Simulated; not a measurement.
All-electron atom: Pa32+ in [Kr] 4d10 4f13. Calculated with a radial shooting solver on a logarithmic mesh with Libxc functionals: Dirac Kohn-Sham, exchange-only PBE, spin-unpolarised, spherical densities, finite nucleus; open shells fill j = l - 1/2 first; Fermi nuclear charge, rms radius 5.6995 fm.

Spin-orbit splittings of the eigenvalues, e(l+1/2) - e(l-1/2), with zeta = 2 splitting/(2l+1) and mean radii in bohr:

| shell | occ. | splitting (eV) | zeta (eV) | <r> j=l-1/2 | <r> j=l+1/2 |
|---|---|---|---|---|---|
| 2p | 6 | 3629 | 2419 | 0.04658 | 0.05666 |
| 3p | 6 | 837.0 | 558.0 | 0.1403 | 0.1584 |
| 3d | 10 | 171.4 | 68.55 | 0.1366 | 0.1419 |
| 4p | 6 | 224.6 | 149.7 | 0.3194 | 0.3531 |
| 4d | 10 | 42.55 | 17.02 | 0.3475 | 0.3573 |
| 4f | 13 | 11.54 | 3.297 | 0.3394 | 0.3439 |

Run time: the run behind this took 0.12 s of wall time on one thread (processor not recorded).
